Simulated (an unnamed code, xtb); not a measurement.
**C4H6BNO3: which of two isomers lies lower**

We compare X, `NC(=O)C1=CCOBO1`, a singlet, with Y, `O=C1NC=C[C@@H]1B(O)O`, a singlet. Both are isolated molecules in the gas phase, relaxed with B3LYP-D3(BJ)/def2-SVP, each in the lowest conformer that the search found.

X (Å):

```yaml
atoms:
  - { symbol: C, position_ang: [-0.5425, 0.5175, 2.1216] }
  - { symbol: C, position_ang: [0.1816, 0.0682, 0.8831] }
  - { symbol: C, position_ang: [-0.4174, 0.0127, -0.3108] }
  - { symbol: C, position_ang: [0.3172, -0.4365, -1.5339] }
  - { symbol: B, position_ang: [2.2261, -0.7036, -0.0352] }
  - { symbol: N, position_ang: [0.2242, 0.5110, 3.2425] }
  - { symbol: O, position_ang: [-1.7142, 0.8520, 2.0903] }
  - { symbol: O, position_ang: [1.6765, -0.7802, -1.2641] }
  - { symbol: O, position_ang: [1.5038, -0.2821, 1.0630] }
  - { symbol: H, position_ang: [1.1929, 0.2223, 3.2061] }
  - { symbol: H, position_ang: [-0.1952, 0.8013, 4.1162] }
  - { symbol: H, position_ang: [-1.4666, 0.3062, -0.3725] }
  - { symbol: H, position_ang: [0.3113, 0.3530, -2.3080] }
  - { symbol: H, position_ang: [-0.1748, -1.3172, -1.9865] }
  - { symbol: H, position_ang: [3.3764, -1.0078, 0.1239] }
```

Y (Å):

```tsv
atom	x (Å)	y (Å)	z (Å)
C	-0.3368	0.9646	0.7215
C	-0.3839	-0.7545	2.2408
C	0.1289	-1.3289	1.1368
C	0.2248	-0.2849	0.0595
B	1.6632	0.0670	-0.5963
N	-0.6666	0.6006	2.0070
O	-0.4218	2.0860	0.2427
O	2.6621	-0.8530	-0.6831
O	1.8630	1.3012	-1.0958
H	-1.0230	1.2601	2.6883
H	-0.5935	-1.1916	3.2161
H	0.4027	-2.3788	1.0439
H	-0.4103	-0.5207	-0.8178
H	2.4438	-1.6898	-0.2593
H	1.1027	1.8853	-0.8971
```

Task: Estimate which is lower in electronic energy at CCSD(T)/def2-SVP + ΔMP2/def2-TZVPP, and by roughly how much.

Result: The CCSD(T)/def2-SVP + ΔMP2/def2-TZVPP calculation puts structure Y lower, by 99.4 kJ/mol.

Level by level:

```json
{"level": "GFN2-xTB", "geometry": "GFN2-xTB", "E(Y) − E(X) (kJ/mol)": "−19.9", "departure from the last row (kJ/mol)": "+79.5", "job, with rough time for the two": "optimisation"}
{"level": "HF/STO-3G", "geometry": "GFN2-xTB", "E(Y) − E(X) (kJ/mol)": "+8.4", "departure from the last row (kJ/mol)": "+107.8", "job, with rough time for the two": "single point, 0.6 s"}
{"level": "r2SCAN-D4/def2-SVP", "geometry": "GFN2-xTB", "E(Y) − E(X) (kJ/mol)": "−92.5", "departure from the last row (kJ/mol)": "+6.9", "job, with rough time for the two": "single point, 3.2 s"}
{"level": "B3LYP-D3(BJ)/def2-SVP", "geometry": "B3LYP-D3(BJ)/def2-SVP", "E(Y) − E(X) (kJ/mol)": "−83.6", "departure from the last row (kJ/mol)": "+15.8", "job, with rough time for the two": "optimisation, 41 s"}
{"level": "HF/def2-SVP", "geometry": "B3LYP-D3(BJ)/def2-SVP", "E(Y) − E(X) (kJ/mol)": "−68.9", "departure from the last row (kJ/mol)": "+30.5", "job, with rough time for the two": "part of the CCSD(T) run"}
{"level": "MP2/def2-SVP", "geometry": "B3LYP-D3(BJ)/def2-SVP", "E(Y) − E(X) (kJ/mol)": "−107.8", "departure from the last row (kJ/mol)": "−8.4", "job, with rough time for the two": "part of the CCSD(T) run"}
{"level": "CCSD(T)/def2-SVP", "geometry": "B3LYP-D3(BJ)/def2-SVP", "E(Y) − E(X) (kJ/mol)": "−94.2", "departure from the last row (kJ/mol)": "+5.2", "job, with rough time for the two": "single point"}
{"level": "CCSD(T)/def2-SVP + ΔMP2/def2-TZVPP", "geometry": "B3LYP-D3(BJ)/def2-SVP", "E(Y) − E(X) (kJ/mol)": "−99.4", "departure from the last row (kJ/mol)": "", "job, with rough time for the two": "single point, 87 s"}
```

As drawn, Y has 1 C–N, 1 C–B, 2 O–H in place of 2 C–O, 1 N–H, 1 B–H. Structure X has a 6-membered ring, Y a 5-membered ring.

HF/STO-3G puts the two in the other order. The largest departure from CCSD(T)/def2-SVP + ΔMP2/def2-TZVPP is that of HF/STO-3G, 107.8 kJ/mol. The last row adds to CCSD(T) the change of the MP2 difference between the two basis sets, here −5.2 kJ/mol.

With thermal terms from frequencies at re-optimised GFN2-xTB minima (ideal gas, soft modes damped towards free rotors, one conformer each, 298.15 K, 1 atm): the zero-point term adds +2.8 kJ/mol; ΔH is −97.2 and ΔG −95.7 kJ/mol.

The correlated steps freeze 9 core orbitals. Mirror images aren't counted in ΔG. Programs: unnamed code, xtb 6.7.1; the last row on 4 threads of Intel(R) Xeon(R) Platinum 8488C (Sapphire Rapids) on a shared host.
